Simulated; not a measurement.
One change: `O[SiH2]C=S` becomes `NC(=S)[SiH2]O`.

PBE0-D4/def2-TZVP geometries, multiplicity 1. Each molecule was computed in one conformer, which needn't be the lowest.

```tsv
property	`O[SiH2]C=S`
size of the dipole moment (ωB97M-V/def2-TZVPP) / D	1.40
HOMO–LUMO gap (B3LYP/def2-TZVPP) / eV	3.47
size of the dipole moment (PBE/def2-TZVPP) / D	1.37
HOMO–LUMO gap (PBE0/def2-TZVPP) / eV	3.88
HOMO energy (ωB97M-V/def2-TZVPP) / eV	-9.06
HOMO energy (PBE0/def2-TZVPP) / eV	-6.89
```

Question: What does the change do to each property? (Estimate.)

Answer: the program gave:
```tsv
property	`NC(=S)[SiH2]O`	shift
size of the dipole moment (ωB97M-V/def2-TZVPP) / D	4.27	2.87
HOMO–LUMO gap (B3LYP/def2-TZVPP) / eV	4.45	0.98
size of the dipole moment (PBE/def2-TZVPP) / D	4.06	2.69
HOMO–LUMO gap (PBE0/def2-TZVPP) / eV	4.87	0.99
HOMO energy (ωB97M-V/def2-TZVPP) / eV	-8.32	0.74
HOMO energy (PBE0/def2-TZVPP) / eV	-6.18	0.71
```

With PBE0 the HOMO rises by 0.71 eV and the LUMO rises by 1.69 eV, so the gap widens by about 0.98 eV. PBE moves the HOMO by 0.64 eV and ωB97M-V by 0.74 eV. Dipoles are sizes alone; their direction can turn.

B3LYP here is the variant with VWN-RPA as its local correlation; programs differ in this.

Positive LUMOs are unbound, so they and the gaps depend on the basis.

Wall-clock times of runs on species here (8 to 10 atoms): PBE0-D4/def2-TZVPP single point (2 runs), 1.8 to 3.6 s each on 2 to 4 threads; PBE0-D4/def2-TZVP vibrational analysis, 2.2 min on 2 threads. They ran on Arm Neoverse V1 or Intel Xeon Platinum 8581C. The hosts were shared, and the program was a development build.
